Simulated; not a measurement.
Input (B3LYP/def2-TZVPD):

Input:
```yaml
crystal:
  periodic: [false, false, false]
  atoms:
    - {symbol: B, position_ang: [-0.00000000, -0.00000000, -0.20551333]}
    - {symbol: H, position_ang: [0.00000000, 0.00000000, 1.02756663]}
basis:
  gaussian:
    orbitals: def2-TZVPD
hamiltonian:
  xc: {name: B3LYP}
total_charge: 1
magnetization: {spin_polarized: true, initial_magnetization: 1}
```

Output:

```
WARN dft: RAYON_NUM_THREADS=1 ignored (pool sized by the plan → 1); use --threads N
Functional definition: B3LYP
integrals: 0.00 GiB planned
216 factors; their error is unknown
mean field: 0.08 GiB planned
mean field evaluation 1: about -678.3151 eV, gradient 7.4e0 eV
mean field evaluation 2: about -678.7104 eV, gradient 2.0e0 eV
mean field evaluation 4: about -678.7438 eV, gradient 7.4e-2 eV
mean field evaluation 8: about -678.7364 eV, gradient 2.7e-3 eV
mean field -678.73641797 eV, -24.9431032965 hartree, gradient 1.2e-5 eV, S^2 0.752466; 0 other end points of the search recorded, 0 dependent functions left out
reference -678.73657683 eV, -24.9431091343 hartree; 3, 2 occupied and 43, 44 virtual orbitals, 216 factors
Total energy: -678.73657683 eV, -24.9431091343 hartree
```
